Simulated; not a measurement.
**Molecular dynamics of C2H7NOSSn**

The input (input.yaml):

```yaml
crystal:
  periodic: [false, false, false]
  atoms:
    - { symbol: C, position_ang: [-2.008583, 1.246188, -0.235129] }
    - { symbol: "N", position_ang: [-0.799999, 1.393071, 0.547846] }
    - { symbol: C, position_ang: [0.035904, 0.435132, 0.611453] }
    - { symbol: S, position_ang: [1.581206, 0.635225, 1.547823] }
    - { symbol: O, position_ang: [-0.10121, -0.788418, 0.074875] }
    - { symbol: Sn, position_ang: [1.489797, -1.942227, -0.572933] }
    - { symbol: H, position_ang: [-2.198238, 2.181867, -0.803858] }
    - { symbol: H, position_ang: [-1.998021, 0.38652, -0.942853] }
    - { symbol: H, position_ang: [-2.881831, 1.111771, 0.442363] }
    - { symbol: H, position_ang: [1.539998, 1.995084, 1.546655] }
    - { symbol: H, position_ang: [0.593443, -3.184688, -1.361073] }
    - { symbol: H, position_ang: [2.432771, -0.989661, -1.654448] }
    - { symbol: H, position_ang: [2.335063, -2.514764, 0.813978] }
basis:
  gaussian: { orbitals: def2-SVP }
hamiltonian:
  xc: pbe
md:
  timestep: 1.0
  n_steps: 100
  ensemble: nvt_langevin
  temperature: 1000.0
  initial_velocities: maxwell_boltzmann
  seed: 350279
  friction: 0.5
scf:
  lower_state_search: "off"
```

Launched with:

```bash
$ dft run input.yaml --threads 2 --pin off --max-ram 3072MiB --backend cpu --events-out ev --progress --plain --runs-dir out
```

It starts from a relaxed structure.

Output, in part (one step line in 2, the closing report, with atoms numbered from 0):

```
md step     0: t =     0.00 fs  T =   923.1 K  F+E_penalty+E_count = -22371.86758309 eV  E_kin = 1.551120 eV  (19 SCF iters)
md step     2: t =     2.00 fs  T =  1173.0 K  F+E_penalty+E_count = -22371.59254583 eV  E_kin = 1.971017 eV  (23 SCF iters)
md step     4: t =     4.00 fs  T =   792.7 K  F+E_penalty+E_count = -22371.63153448 eV  E_kin = 1.332011 eV  (22 SCF iters)
md step     6: t =     6.00 fs  T =   691.6 K  F+E_penalty+E_count = -22371.46081731 eV  E_kin = 1.162138 eV  (22 SCF iters)
md step     8: t =     8.00 fs  T =   444.8 K  F+E_penalty+E_count = -22371.26276542 eV  E_kin = 0.747474 eV  (23 SCF iters)
md step    10: t =    10.00 fs  T =   795.5 K  F+E_penalty+E_count = -22371.46329367 eV  E_kin = 1.336690 eV  (23 SCF iters)
md step    12: t =    12.00 fs  T =  1039.1 K  F+E_penalty+E_count = -22371.34174754 eV  E_kin = 1.746103 eV  (21 SCF iters)
md step    14: t =    14.00 fs  T =  1157.6 K  F+E_penalty+E_count = -22371.36052290 eV  E_kin = 1.945178 eV  (22 SCF iters)
md step    16: t =    16.00 fs  T =   715.3 K  F+E_penalty+E_count = -22371.42081378 eV  E_kin = 1.201898 eV  (23 SCF iters)
md step    18: t =    18.00 fs  T =  1057.9 K  F+E_penalty+E_count = -22371.41387697 eV  E_kin = 1.777710 eV  (22 SCF iters)
md step    20: t =    20.00 fs  T =  1192.9 K  F+E_penalty+E_count = -22371.43965621 eV  E_kin = 2.004468 eV  (22 SCF iters)
md step    22: t =    22.00 fs  T =   727.3 K  F+E_penalty+E_count = -22371.26026866 eV  E_kin = 1.222148 eV  (22 SCF iters)
md step    24: t =    24.00 fs  T =   743.1 K  F+E_penalty+E_count = -22371.14973916 eV  E_kin = 1.248665 eV  (22 SCF iters)
md step    26: t =    26.00 fs  T =   715.1 K  F+E_penalty+E_count = -22371.30219751 eV  E_kin = 1.201690 eV  (22 SCF iters)
md step    28: t =    28.00 fs  T =   980.4 K  F+E_penalty+E_count = -22371.28205658 eV  E_kin = 1.647421 eV  (23 SCF iters)
md step    30: t =    30.00 fs  T =   681.7 K  F+E_penalty+E_count = -22371.09767431 eV  E_kin = 1.145557 eV  (22 SCF iters)
md step    32: t =    32.00 fs  T =  1116.0 K  F+E_penalty+E_count = -22370.91551203 eV  E_kin = 1.875319 eV  (22 SCF iters)
md step    34: t =    34.00 fs  T =  1086.1 K  F+E_penalty+E_count = -22370.76398335 eV  E_kin = 1.825111 eV  (22 SCF iters)
md step    36: t =    36.00 fs  T =   996.9 K  F+E_penalty+E_count = -22370.67644279 eV  E_kin = 1.675246 eV  (22 SCF iters)
md step    38: t =    38.00 fs  T =   902.5 K  F+E_penalty+E_count = -22370.37192965 eV  E_kin = 1.516523 eV  (22 SCF iters)
md step    40: t =    40.00 fs  T =   909.2 K  F+E_penalty+E_count = -22370.58968165 eV  E_kin = 1.527759 eV  (22 SCF iters)
md step    42: t =    42.00 fs  T =   864.2 K  F+E_penalty+E_count = -22370.85077709 eV  E_kin = 1.452137 eV  (22 SCF iters)
md step    44: t =    44.00 fs  T =   909.5 K  F+E_penalty+E_count = -22370.92542815 eV  E_kin = 1.528298 eV  (22 SCF iters)
md step    46: t =    46.00 fs  T =   683.9 K  F+E_penalty+E_count = -22370.78063855 eV  E_kin = 1.149242 eV  (22 SCF iters)
md step    48: t =    48.00 fs  T =   909.6 K  F+E_penalty+E_count = -22370.42734513 eV  E_kin = 1.528553 eV  (22 SCF iters)
md step    50: t =    50.00 fs  T =  1102.3 K  F+E_penalty+E_count = -22370.40430062 eV  E_kin = 1.852284 eV  (22 SCF iters)
md step    52: t =    52.00 fs  T =   983.7 K  F+E_penalty+E_count = -22370.52459552 eV  E_kin = 1.653068 eV  (22 SCF iters)
md step    54: t =    54.00 fs  T =   886.7 K  F+E_penalty+E_count = -22370.64353906 eV  E_kin = 1.489927 eV  (22 SCF iters)
md step    56: t =    56.00 fs  T =   868.3 K  F+E_penalty+E_count = -22370.54193906 eV  E_kin = 1.459093 eV  (22 SCF iters)
md step    58: t =    58.00 fs  T =   946.6 K  F+E_penalty+E_count = -22370.92393767 eV  E_kin = 1.590621 eV  (22 SCF iters)
md step    60: t =    60.00 fs  T =  1060.6 K  F+E_penalty+E_count = -22370.72654065 eV  E_kin = 1.782251 eV  (22 SCF iters)
md step    62: t =    62.00 fs  T =  1015.5 K  F+E_penalty+E_count = -22370.67772260 eV  E_kin = 1.706485 eV  (22 SCF iters)
md step    64: t =    64.00 fs  T =  1507.6 K  F+E_penalty+E_count = -22370.79863792 eV  E_kin = 2.533368 eV  (22 SCF iters)
md step    66: t =    66.00 fs  T =  1379.6 K  F+E_penalty+E_count = -22370.52568907 eV  E_kin = 2.318215 eV  (22 SCF iters)
md step    68: t =    68.00 fs  T =   861.4 K  F+E_penalty+E_count = -22370.31753235 eV  E_kin = 1.447445 eV  (22 SCF iters)
md step    70: t =    70.00 fs  T =   608.3 K  F+E_penalty+E_count = -22370.36259674 eV  E_kin = 1.022202 eV  (21 SCF iters)
md step    72: t =    72.00 fs  T =   748.5 K  F+E_penalty+E_count = -22370.78540093 eV  E_kin = 1.257830 eV  (23 SCF iters)
md step    74: t =    74.00 fs  T =   781.9 K  F+E_penalty+E_count = -22370.84379415 eV  E_kin = 1.313934 eV  (22 SCF iters)
md step    76: t =    76.00 fs  T =   735.6 K  F+E_penalty+E_count = -22371.01262831 eV  E_kin = 1.236106 eV  (23 SCF iters)
md step    78: t =    78.00 fs  T =   904.3 K  F+E_penalty+E_count = -22371.02953777 eV  E_kin = 1.519593 eV  (23 SCF iters)
md step    80: t =    80.00 fs  T =  1021.4 K  F+E_penalty+E_count = -22370.94104928 eV  E_kin = 1.716381 eV  (23 SCF iters)
md step    82: t =    82.00 fs  T =   830.5 K  F+E_penalty+E_count = -22370.84560141 eV  E_kin = 1.395570 eV  (22 SCF iters)
md step    84: t =    84.00 fs  T =  1403.4 K  F+E_penalty+E_count = -22370.61567827 eV  E_kin = 2.358199 eV  (22 SCF iters)
md step    86: t =    86.00 fs  T =   742.2 K  F+E_penalty+E_count = -22370.55387316 eV  E_kin = 1.247195 eV  (23 SCF iters)
md step    88: t =    88.00 fs  T =  1334.4 K  F+E_penalty+E_count = -22370.86820628 eV  E_kin = 2.242238 eV  (22 SCF iters)
md step    90: t =    90.00 fs  T =   931.1 K  F+E_penalty+E_count = -22370.69974604 eV  E_kin = 1.564550 eV  (23 SCF iters)
md step    92: t =    92.00 fs  T =   939.4 K  F+E_penalty+E_count = -22370.82664381 eV  E_kin = 1.578533 eV  (23 SCF iters)
md step    94: t =    94.00 fs  T =  1314.0 K  F+E_penalty+E_count = -22370.76760524 eV  E_kin = 2.208065 eV  (22 SCF iters)
md step    96: t =    96.00 fs  T =  1258.9 K  F+E_penalty+E_count = -22370.65527787 eV  E_kin = 2.115490 eV  (22 SCF iters)
md step    98: t =    98.00 fs  T =  1153.8 K  F+E_penalty+E_count = -22370.69474273 eV  E_kin = 1.938868 eV  (22 SCF iters)
md step   100: t =   100.00 fs  T =  1070.5 K  F+E_penalty+E_count = -22370.82309097 eV  E_kin = 1.798763 eV  (22 SCF iters)
Total energy: -22370.82313683 eV, -822.1125867898 hartree
Atom 0 at    -1.787652     1.280099    -0.545356 Å, force     1.028488     2.455033     0.693672 eV/Å
Atom 1 at    -0.752996     1.217018     0.451619 Å, force     0.702669     0.782709     0.606308 eV/Å
Atom 2 at     0.046981     0.245191     0.562647 Å, force    -0.849636     1.252387     0.525927 eV/Å
Atom 3 at     1.539809     0.391899     1.660645 Å, force    -0.316064     0.000202    -0.472148 eV/Å
Atom 4 at    -0.153690    -0.875278    -0.056533 Å, force     0.431076    -2.161199    -0.752560 eV/Å
Atom 5 at     1.512963    -1.966709    -0.579620 Å, force     0.159776    -0.037274    -2.858748 eV/Å
Atom 6 at    -1.617197     2.319891    -0.975735 Å, force     0.144957    -0.820793    -0.696724 eV/Å
Atom 7 at    -1.817553     0.481701    -1.307670 Å, force    -0.548504    -0.132849     0.099040 eV/Å
Atom 8 at    -2.644742     1.642171     0.038617 Å, force    -1.185234    -1.073542    -0.145858 eV/Å
Atom 9 at     1.817002     1.532574     0.979335 Å, force     0.303393     0.150862     0.257653 eV/Å
Atom 10 at     0.695899    -2.973055    -1.978096 Å, force     0.558549     0.476460     1.415982 eV/Å
Atom 11 at     2.585917    -0.964808    -1.762817 Å, force    -0.597473    -0.579254     1.212569 eV/Å
Atom 12 at     2.113492    -2.635973     0.856649 Å, force     0.168004    -0.312743     0.114887 eV/Å
Dipole moment:     0.354044    -0.220845    -0.176527 e Å
```

All steps were run. A run of 0.1 ps of so small a system gives no equilibrium averages. The friction is so strong that the motion is overdamped, so the time scale means little.

The same pairs are bonded in the first frame and the last. Pairs count as bonded within 1.25 times the sum of covalent radii (0.12 Å more for H–H).

Last frame:

```xyz
13
Properties=species:S:1:pos:R:3
C -1.788 1.280 -0.545
N -0.753 1.217 0.452
C 0.047 0.245 0.563
S 1.540 0.392 1.661
O -0.154 -0.875 -0.057
Sn 1.513 -1.967 -0.580
H -1.617 2.320 -0.976
H -1.818 0.482 -1.308
H -2.645 1.642 0.039
H 1.817 1.533 0.979
H 0.696 -2.973 -1.978
H 2.586 -0.965 -1.763
H 2.114 -2.636 0.857
```

Time of the run: 5.9 min on 2 threads of Arm Neoverse N1, on a shared host, peak memory 0.18 GiB.
